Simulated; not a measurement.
Sg102+, configuration [He] 2s2.

Calculated with a radial shooting solver on a logarithmic mesh with Libxc functionals: Dirac Kohn-Sham, PBE, spin-unpolarised, spherical densities, point nucleus.

Energy parts (hartree):
| part | energy |
|---|---|
| total | -17139.3832 |
| kinetic | 27465.3285 |
| electron-nucleus | -44830.7791 |
| Hartree | 352.0989 |
| exchange-correlation | -126.0314 |

Orbitals (lengths in bohr, moments of r in powers of bohr; <r^-3> diverges for s and p1/2; r(90%) holds 90 % of the orbital's charge):
orbital  occ.  eigenvalue (hartree)      <r>  <r^-3>  r(90%)  small-component weight
1s1/2       2             -6692.928  0.01077       -  0.0204                1.82e-01
2s1/2       2             -1717.495  0.04307       -  0.0690                4.66e-02
2p1/2       0             -1700.290  0.03378       -  0.0584                4.63e-02
2p3/2       0             -1378.545  0.04531   66530  0.0734                3.73e-02
3s1/2       0             -716.0523   0.1051       -   0.155                1.93e-02
3d3/2       0             -613.2083  0.09413    4455   0.144                1.65e-02
3d5/2       0             -592.5490  0.09923    3049   0.150                1.59e-02

The highest occupied level is 2s1/2 at -46735 eV. Summed over all electrons, <r^2> = 0.004873 bohr^2, which gives a Langevin (diamagnetic) susceptibility term of -0.00386 x 10^-6 cm^3/mol. For comparison, the ionisation energy in NIST's Atomic Spectra Database is 46600 eV (theoretical). In exact Kohn-Sham theory the highest level is minus the ionisation energy, but local and semilocal functionals leave it too shallow, through self-interaction and a potential that decays too fast; potentials with the right tail come closer. The density falls to 0.001 e/bohr^3 at r = 0.19 bohr.

Timing: the calculation behind this took 0.05 s (wall time) on one thread (processor not recorded).
